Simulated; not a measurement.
# Nudged elastic band run: ClF₂H₃HfO

Input:

```yaml
crystal:
  periodic: [false, false, false]
  atoms:
    - { symbol: Hf, position_ang: [-0.244875, -0.182378, -0.026969] }
    - { symbol: O, position_ang: [-0.512288, -0.27452, 1.875714] }
    - { symbol: H, position_ang: [-0.645509, -0.388349, 2.826941] }
    - { symbol: F, position_ang: [1.631528, -0.139287, -0.46592] }
    - { symbol: Cl, position_ang: [-1.382798, 1.676993, -0.990328] }
    - { symbol: F, position_ang: [-0.959118, -1.781137, -0.82077] }
    - { symbol: H, position_ang: [1.31358, 2.456198, 1.193796] }
    - { symbol: H, position_ang: [1.050178, 2.07678, 1.805137] }
basis:
  gaussian: { orbitals: def2-SVP }
hamiltonian:
  xc: blyp
  dispersion: d4
neb:
  order_check: false
  images: 5
  f_tol: 0.05
  max_iterations: 60
  final_atoms:
    - { symbol: Hf, position_ang: [-0.10144172, 0.54951945, -0.17098884] }
    - { symbol: O, position_ang: [0.48016619, -0.09381567, 2.03832311] }
    - { symbol: H, position_ang: [-0.27948269, -0.43112993, 2.5562274] }
    - { symbol: F, position_ang: [1.73573933, 0.07176743, -0.5112307] }
    - { symbol: Cl, position_ang: [-0.9017568, 1.34960453, -2.25885942] }
    - { symbol: F, position_ang: [-1.48848511, -0.69047796, 0.38989105] }
    - { symbol: H, position_ang: [-0.16987375, 2.17576471, 0.73044131] }
    - { symbol: H, position_ang: [0.97583255, 0.51306744, 2.62379709] }
  initial_path:
    images:
      - { positions_ang: [[-0.244875, -0.182378, -0.026969], [-0.512288, -0.27452, 1.875714], [-0.645509, -0.388349, 2.826941], [1.631528, -0.139287, -0.46592], [-1.382798, 1.676993, -0.990328], [-0.959118, -1.781137, -0.82077], [1.31358, 2.456198, 1.193796], [1.050178, 2.07678, 1.805137]] }
      - { positions_ang: [[-0.16024764, -0.12218282, -0.01771649], [-0.34516918, -0.18175046, 2.05737599], [-0.7373048, -0.35360665, 2.80162025], [1.71482397, -0.08896846, -0.52499304], [-1.31765217, 1.7989876, -0.94455714], [-0.94113404, -1.72957128, -0.76795362], [1.14050818, 2.26432298, 1.02281163], [0.89687367, 1.85706908, 1.77101343]] }
      - { positions_ang: [[-0.07562028, -0.06198764, -0.00846398], [-0.17805036, -0.08898091, 2.23903797], [-0.8291006, -0.3188643, 2.7762995], [1.79811994, -0.03864992, -0.58406608], [-1.25250633, 1.9209822, -0.89878628], [-0.92315007, -1.67800555, -0.71513725], [0.96743636, 2.07244796, 0.85182725], [0.74356934, 1.63735816, 1.73688987]] }
      - { positions_ang: [[0.00900707, -0.00179247, 0.00078853], [-0.01093154, 0.00378863, 2.42069996], [-0.92089639, -0.28412194, 2.75097875], [1.88141591, 0.01166861, -0.64313912], [-1.1873605, 2.04297681, -0.85301543], [-0.90516611, -1.62643983, -0.66232087], [0.79436454, 1.88057294, 0.68084288], [0.59026501, 1.41764724, 1.7027663]] }
      - { positions_ang: [[-0.02780919, 0.18197817, -0.05647059], [0.15276771, -0.02874614, 2.29324101], [-0.70709183, -0.3331246, 2.68606164], [1.83285705, 0.03170155, -0.59916965], [-1.09215926, 1.81185271, -1.32163009], [-1.09960578, -1.31445254, -0.31158357], [0.47295177, 1.9789702, 0.69737569], [0.71878753, 1.11612064, 2.00977657]] }
      - { positions_ang: [[-0.06462546, 0.36574881, -0.11372972], [0.31646695, -0.0612809, 2.16578206], [-0.49328726, -0.38212727, 2.62114452], [1.78429819, 0.05173449, -0.55520018], [-0.99695803, 1.58072862, -1.79024475], [-1.29404544, -1.00246525, 0.03915374], [0.15153901, 2.07736745, 0.7139085], [0.84731004, 0.81459404, 2.31678683]] }
      - { positions_ang: [[-0.10144172, 0.54951945, -0.17098884], [0.48016619, -0.09381567, 2.03832311], [-0.27948269, -0.43112993, 2.5562274], [1.73573933, 0.07176743, -0.5112307], [-0.9017568, 1.34960453, -2.25885942], [-1.48848511, -0.69047796, 0.38989105], [-0.16987375, 2.17576471, 0.73044131], [0.97583255, 0.51306744, 2.62379709]] }
```

Run as:

```bash
$ dft run input.yaml --threads 2 --pin off --max-ram 3072MiB --backend cpu --events-out ev --progress --plain --runs-dir out
```

Output, in part (warnings, iteration lines, the closing report on the highest movable image, with atoms numbered from 0):

```
NEB end point (image 0): max|allowed force component| = 2.105e-2 eV/Å (the criterion of neb.relax_end_points is 1.000e-2)
NEB end point (image 6): max|allowed force component| = 1.408e-2 eV/Å (the criterion of neb.relax_end_points is 1.000e-2)
NEB iter   1: max|band force component| = 9.355e0 eV/Å  barrier→ = 3.0076 eV  barrier← = 2.0588 eV  Δτ_max = 0.2000 Å  (212 SCF iters)
NEB iter   2: max|band force component| = 2.547e0 eV/Å  barrier→ = 1.7984 eV  barrier← = 0.8495 eV  Δτ_max = 0.2000 Å  (177 SCF iters)
NEB iter   3: max|band force component| = 1.925e0 eV/Å  barrier→ = 1.4353 eV  barrier← = 0.4864 eV  Δτ_max = 0.1956 Å  (178 SCF iters)
NEB iter   4: max|band force component| = 1.446e0 eV/Å  barrier→ = 1.3870 eV  barrier← = 0.4382 eV  Δτ_max = 0.2000 Å  (177 SCF iters)
NEB iter   5: max|band force component| = 7.483e-1 eV/Å  barrier→ = 1.3250 eV  barrier← = 0.3761 eV  Δτ_max = 0.2000 Å  (173 SCF iters)
NEB iter   6: max|band force component| = 1.281e0 eV/Å  barrier→ = 1.2261 eV  barrier← = 0.2773 eV  Δτ_max = 0.0998 Å  (167 SCF iters)
NEB iter   7: max|band force component| = 5.714e-1 eV/Å  barrier→ = 1.1683 eV  barrier← = 0.2194 eV  Δτ_max = 0.1973 Å  (157 SCF iters)
NEB iter   8: max|band force component| = 1.255e0 eV/Å  barrier→ = 1.2396 eV  barrier← = 0.2907 eV  Δτ_max = 0.1013 Å  (159 SCF iters)
NEB iter   9: max|band force component| = 3.085e-1 eV/Å  barrier→ = 1.1686 eV  barrier← = 0.2197 eV  CI = image 4  Δτ_max = 0.1175 Å  (159 SCF iters)
NEB iter  10: max|band force component| = 7.076e-1 eV/Å  barrier→ = 1.2526 eV  barrier← = 0.3037 eV  CI = image 4  Δτ_max = 0.0591 Å  (157 SCF iters)
NEB iter  11: max|band force component| = 4.890e-1 eV/Å  barrier→ = 1.2709 eV  barrier← = 0.3221 eV  CI = image 4  Δτ_max = 0.1189 Å  (155 SCF iters)
NEB iter  12: max|band force component| = 3.087e-1 eV/Å  barrier→ = 1.3354 eV  barrier← = 0.3866 eV  CI = image 4  Δτ_max = 0.1032 Å  (160 SCF iters)
NEB iter  13: max|band force component| = 4.436e-1 eV/Å  barrier→ = 1.3531 eV  barrier← = 0.4042 eV  CI = image 4  Δτ_max = 0.0487 Å  (158 SCF iters)
NEB iter  14: max|band force component| = 1.241e-1 eV/Å  barrier→ = 1.3352 eV  barrier← = 0.3863 eV  CI = image 4  Δτ_max = 0.0238 Å  (152 SCF iters)
NEB iter  15: max|band force component| = 1.305e-1 eV/Å  barrier→ = 1.3331 eV  barrier← = 0.3843 eV  CI = image 4  Δτ_max = 0.0119 Å  (155 SCF iters)
NEB iter  16: max|band force component| = 6.374e-2 eV/Å  barrier→ = 1.3323 eV  barrier← = 0.3834 eV  CI = image 4  Δτ_max = 0.0238 Å  (156 SCF iters)
NEB iter  17: max|band force component| = 4.162e-2 eV/Å  barrier→ = 1.3307 eV  barrier← = 0.3818 eV  CI = image 4  Δτ_max = 0.0238 Å  (155 SCF iters)
NEB iter  18: max|band force component| = 2.841e-2 eV/Å  barrier→ = 1.3297 eV  barrier← = 0.3808 eV  CI = image 4  Δτ_max = 0.0000 Å  (288 SCF iters)
Total energy: -21354.83017072 eV, -784.7755339501 hartree
Atom 0 at     0.073976     0.323778    -0.049897 Å, force     0.021205    -0.012247    -0.029309 eV/Å
Atom 1 at     0.360513    -0.022418     2.082164 Å, force     0.027216    -0.010876     0.017128 eV/Å
Atom 2 at    -0.226073    -0.468492     2.725501 Å, force    -0.015401     0.018101     0.000458 eV/Å
Atom 3 at     1.760638    -0.255039    -0.750681 Å, force    -0.012166     0.011154     0.006701 eV/Å
Atom 4 at    -0.841711     1.790879    -1.687465 Å, force    -0.005082     0.011445    -0.003641 eV/Å
Atom 5 at    -1.260245    -1.061795    -0.071900 Å, force    -0.008044    -0.006944     0.003167 eV/Å
Atom 6 at     0.155129     1.970444     1.205290 Å, force     0.001428    -0.010022     0.002632 eV/Å
Atom 7 at     0.228471     1.166944     1.944590 Å, force    -0.009155    -0.000611     0.002864 eV/Å
Dipole moment:    -0.082480    -0.092238     0.688663 e Å
```

The run converged. The band force fell under the threshold earlier too, but the program's further tests of the path sent the band on. A vibrational analysis at the climbing image gives one clearly imaginary mode, 1033i cm⁻¹: a first-order saddle point. The orbitals stay closed-shell, which can raise the energy where a bond breaks towards radicals; this wasn't checked here.

Final band (atoms are numbered from 1 in the order of the input):

```
image  path coordinate (Å)  energy (kJ/mol)  H7–H8 (Å)  Hf1–H7 (Å)  O2–H8 (Å)
    0                 0.00              0.0       0.77        3.30       2.82
    1                 0.80              2.2       0.77        3.27       2.72
    2                 1.59             16.2       0.77        2.91       2.31
    3                 2.39             51.5       0.78        2.42       1.91
    4                 3.19            128.3       1.09        2.07       1.20
    5                 4.14             95.1       1.97        1.88       0.98
    6                 5.08             91.6       2.77        1.86       0.98
```

The run took 3.8 min on 2 threads of Arm Neoverse V1, on a shared host, peak memory 0.21 GiB.
